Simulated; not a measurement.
Charge is removed step by step from the 6p3/2 level of Hs+, starting from [Hg] 5f14 6p(1/2: 2, 3/2: 4) 6d5 7s2. All-electron calculation, Dirac Kohn-Sham, BLYP, spin-unpolarised, spherical densities, finite nucleus; open shells fill j = l - 1/2 first; Fermi nuclear charge, rms radius 5.97 fm (estimated from 0.836 A^(1/3) + 0.57 fm). Program: a radial shooting solver on a logarithmic mesh with Libxc functionals.

removed (e)  E - E(0) (eV)  eigenvalue (eV)  E minus straight line (eV)
0                    0.000          -49.695                       0.000
0.25                12.806          -52.764                      -1.186
0.5                 26.389          -55.915                      -1.593
0.75                40.769          -59.140                      -1.204
1                   55.965          -62.433                       0.000

Removing the whole electron costs 55.965 eV by Delta-SCF, against 49.695 eV from minus the eigenvalue at the starting occupation. Slater's transition state (half an electron removed) gives 55.915 eV. Integrating minus the eigenvalue over the occupation (Janak's theorem) gives 55.965 eV. The mean slope of the eigenvalue, de/dn, is 12.7 eV per electron.

Time and hardware: 5 timed runs behind this took 0.22 s of wall time each, on one thread (processor not recorded).
